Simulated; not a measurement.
Ligand exchange: SiH3Cl + C3H7I → SiH3I + C3H7Cl

Species: SiH3Cl `[SiH3]Cl`, singlet; C3H7I `CC(C)I`, singlet; SiH3I `[SiH3]I`, singlet; C3H7Cl (2-chloropropane) `CC(C)Cl`, singlet. The partners trade Cl for I: Si–Cl and C–I bonds give way to Si–I and C–Cl.

Shapes, held fixed at every level: PBE0-D4/def2-TZVP. Programs: an electronic-structure code. The zero-point and thermal change to 298 K, harmonic and unscaled (PBE0-D4/def2-TZVP), is +0.2 kJ/mol.

**Question.** Estimate ΔH(298 K) of this reaction.

**Answer.** The highest level, CCSD(T)/def2-TZVPP, gives ΔH(298 K) = +26.3 kJ/mol; the levels span +15.0 to +26.3. The column of differences is taken from that level and isn't an error. No measured value is set beside it here. For atoms past krypton def2 sets carry core potentials with scalar relativity. Correlated rows may include outer-core shells of I, which these sets cover unevenly. Core time is wall time times threads, on shared x86 and Arm servers, and rough.

| level | kind | ΔH(298 K) (kJ/mol) | less CCSD(T)/def2-TZVPP | core time (sum over the molecules) |
| --- | --- | --- | --- | --- |
| SPW92/def2-TZVPP | LDA | +15.0 | -11.3 | 11 s |
| PBE-D4/def2-TZVPP | GGA | +18.4 | -7.9 | 20 s |
| r2SCAN-D4/def2-TZVPP | meta-GGA | +20.2 | -6.1 | 41 s |
| PBE0-D4/def2-TZVPP | global hybrid | +16.8 | -9.5 | 22 s |
| wB97M-V/def2-TZVPP | range-separated hybrid | +20.2 | -6.1 | 88 s |
| CCSD/def2-SVP | coupled cluster or CI | +16.4 | -9.9 | – |
| CCSD(T)/def2-TZVPP | coupled cluster or CI | +26.3 | 0.0 | 24 min |

Run times: 32 timed runs behind this (inputs of 5 to 11 atoms) took 0.7 s to 6.8 min of wall time each (median 3.9 s), on 2 to 4 threads of Arm Neoverse V1 or Arm Neoverse V2 (where recorded). For example: PBE-D4/def2-TZVPP single point (4 runs), 1.1 to 3.8 s each; PBE0-D4/def2-TZVP vibrational analysis (4 runs), 13 s to 3.4 min each. Each time covers all that its run computed. Some hosts were shared with other jobs. The program was a development build.
